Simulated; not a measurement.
Results of a calculation; reference values are marked as such.
Problem. These are the eigenvalues of the occupied orbitals of an atom or ion with whole-number occupations (eV). Code: a radial shooting solver on a logarithmic mesh with Libxc functionals. Model: scalar-relativistic Kohn-Sham, PBE, spin-polarised, spherical densities, finite nucleus; Fermi nuclear charge, rms radius of each element as measured or else 0.836 A^(1/3) + 0.57 fm.

1s up: -122181.4
1s down: -122181.4
2s up: -23041.16
2s down: -23041.15
2p up: -19012.27
2p down: -19012.26
3s up: -5862.594
3s down: -5862.024
3p up: -4749.381
3p down: -4748.784
3d up: -3811.676
3d down: -3811.212
4s up: -1516.552
4s down: -1516.182
4p up: -1152.964
4p down: -1152.658
4d up: -796.9010
4d down: -796.5649
4f up: -423.6216
4f down: -423.0774
5s up: -344.4177
5s down: -342.5616
5p up: -231.0955
5p down: -228.6187
5d up: -114.3940
5d down: -111.2839
6s up: -57.6424
6s down: -54.3370
6p up: -30.8859
6p down: -28.3010
5f up: -10.5696
7p up: -6.1375

Which element is it, and in what charge state? The configuration may be excited. Open shells, if any, are filled with parallel spins first.

Solution. Z = 94, plutonium, charge +1: Pu+ in [Rn] 5f6 7p1. The list shows which subshells hold electrons but not how many an open one holds; the 1s level, -4490.1 hartree, gives Z - s = 94.8 by -(Z - s)^2/2, which with screening and relativity narrows Z to a few neighbours, and the depths of the outer levels then fix element, charge and occupations together.

Time and hardware: the run behind this took 0.34 s of wall time on one thread (processor not recorded).
